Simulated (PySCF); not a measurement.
Finite-field polarisability of Sb²⁺ (antimony, charge +2)

[Kr] 4d10 5s2 5p1, 2P determinant. All numbers are calculated (PySCF 2.14, the spin-free X2C one-electron Hamiltonian (Gaussian nucleus), in aug-cc-pwCVTZ-DK3 (10s9p7d4f1g, 109 functions)). Frozen: [Kr] 4d10. Energy changes in a uniform field (μhartree):

```csv
axis,F (au),HF,MP2,CCSD,CCSD(T)
x,0.0034,-98.025,-96.220,-95.714,-95.679
x,0.0068,-392.131,-384.913,-382.888,-382.748
y,0.0034,-97.701,-96.302,-96.197,-96.199
y,0.0068,-390.928,-385.335,-384.912,-384.922
```

By symmetry the remaining axis equals x.

**Question.** Derive α along x at CCSD(T) from the two fields.

**Answer.** With ΔE = −αF²/2 − γF⁴/24, α = −(16 ΔE(F) − ΔE(2F))/(6F²) = 16.55 bohr³.

**Question.** And the mean polarisability at each level?

**Answer.** The components xx, yy, zz at CCSD(T) are 16.55, 16.64, 16.55, the third axis being equal by symmetry to one of the two computed. Means: HF 16.94, MP2 16.65, CCSD 16.59, CCSD(T) 16.58 bohr³.
